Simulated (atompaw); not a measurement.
**Pseudopotential generation for F: PAW (atompaw), PBE, scalar-relativistic.**

| Item | Value |
| --- | --- |
| Element | fluorine |
| Generator | atompaw 4.2.0.5 |
| Type | PAW |
| Functional | PBE |
| Relativity | scalar-relativistic |
| Frozen core | [He] |
| Valence charge | 7 |
| Reference configuration | 2s2 2p5 |
| Partial waves | 2s (bound); 2s channel at 0.8 Ry; 2p (bound); 2p channel at 2.25 Ry |
| Local potential | bessel scheme, radius 1.10 bohr |
| Core correction | smooth core density matched at 1.50 bohr |
| Augmentation charge | besselshape compensation charge, radius 1.50 bohr; PAW radius 1.65 bohr; waves and projectors: bloechl |

All-electron outer shells of the reference configuration (PBE, scalar-relativistic, ld1.x):

```
shell  level (eV)  outermost node (bohr)  outermost maximum (bohr)
   1s     -663.37                      –                      0.11
   2s      -29.90                   0.24                      0.76
   2p      -11.11                      –                      0.71
```

Results:

| Property | Result |
| --- | --- |
| Cutoffs needed | 45 Ry and 55 Ry (the cutoffs (Ry, on a coarse ladder) from which the occupation-weighted sum of valence levels, in a spherical-Bessel basis at the reference potential, stays within 10 and 1 mRy of its value at 400 Ry) |
| Ghost test | no extra level below or beside the all-electron valence levels (s, p, d, f tested) (spherical-Bessel basis up to 400 Ry, 20 bohr box) |
| Lowest eigenvalue of the overlap operator | 0.68 (s channel) |
| Overlap eigenvalues printed by atompaw (projector basis) | 0.414, 1.17, 1.18, 6.1 |
| Share of each valence orbital outside the PAW sphere | 2s 9 %, 2p 16 % |

Generation and tests took about 1.8 s on one core of a shared server CPU.
